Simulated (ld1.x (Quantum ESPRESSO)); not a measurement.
**tantalum: RRKJ pseudisation with PBEsol, scalar-relativistic reference atom.**

```
Element                 : tantalum (Ta)
Generator               : ld1.x (Quantum ESPRESSO) 7.5
Type                    : norm-conserving RRKJ (Kleinman–Bylander form)
Functional              : PBEsol
Relativity              : scalar-relativistic
Frozen core             : [Xe]
Valence charge          : 19
Reference configuration : 4f14 5d3 6s2 6p0
Partial waves           : 6s (bound): rc 2.45 bohr; 6p (bound, empty): rc 1.65 bohr; 5d (bound): rc 2.85 bohr; 4f (bound): rc 0.70 bohr
Local potential         : all-electron potential smoothed inside 1.85 bohr (lloc = -1)
Core correction         : none
rho0                    : 0.01
```

(1) Is a potential produced?

Results:

(1) No. ld1.x (Quantum ESPRESSO) 7.5 stopped with "compute_chi: n is too large": the Bessel-function wave could not be built (negative determinant in compute_phi), and the routine for χ then failed on it.

The calculation behind this lasted 0.11 s of wall time on one thread (processor not recorded).
